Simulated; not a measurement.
Am9+, configuration [Xe] 4f14 5d10 5f(5/2: 1, 7/2: 0) 6s1 6p6 (not the ground configuration). Calculated with a radial shooting solver on a logarithmic mesh with Libxc functionals: Dirac Kohn-Sham, PBE, spin-unpolarised, spherical densities, finite nucleus; Fermi nuclear charge, rms radius 5.9048 fm.

Unscreened Slater integrals over Kohn-Sham orbitals (hartree). Large and small components are both included. Empty in this configuration: 5f7/2.

integral,value
"F0(6p3/2,6p3/2)",0.60599
"F2(6p3/2,6p3/2)",0.33491
"F0(6p3/2,5f5/2)",0.69115
"F2(6p3/2,5f5/2)",0.30278
"G2(6p3/2,5f5/2)",0.15825
"G4(6p3/2,5f5/2)",0.12684
"F0(6p3/2,6p1/2)",0.63403
"G2(6p3/2,6p1/2)",0.32906
"F0(6p3/2,6s1/2)",0.65062
"G1(6p3/2,6s1/2)",0.39653
"F0(6p3/2,5f7/2)",0.68875
"F2(6p3/2,5f7/2)",0.30503
"G2(6p3/2,5f7/2)",0.16367
"G4(6p3/2,5f7/2)",0.13043
"F0(5f5/2,5f5/2)",0.88929
"F2(5f5/2,5f5/2)",0.45951
"F4(5f5/2,5f5/2)",0.30684
"F0(5f5/2,6p1/2)",0.74325
"G2(5f5/2,6p1/2)",0.22230
"F0(5f5/2,6s1/2)",0.77718
"G3(5f5/2,6s1/2)",0.22375
"F0(5f5/2,5f7/2)",0.88311
"F2(5f5/2,5f7/2)",0.45641
"F4(5f5/2,5f7/2)",0.30477
"G2(5f5/2,5f7/2)",0.45574
"G4(5f5/2,5f7/2)",0.30440
"G6(5f5/2,5f7/2)",0.22608
"F0(6p1/2,6p1/2)",0.66921
"F0(6p1/2,6s1/2)",0.69037
"G1(6p1/2,6s1/2)",0.48002
"F0(6p1/2,5f7/2)",0.74021
"G4(6p1/2,5f7/2)",0.17406
"F0(6s1/2,6s1/2)",0.71460
"F0(6s1/2,5f7/2)",0.77364
"G3(6s1/2,5f7/2)",0.22843
"F0(5f7/2,5f7/2)",0.87708
"F2(5f7/2,5f7/2)",0.45357
"F4(5f7/2,5f7/2)",0.30293
"F6(5f7/2,5f7/2)",0.22500

Run time: the calculation behind this took 0.24 s (wall time) on one thread (processor not recorded).
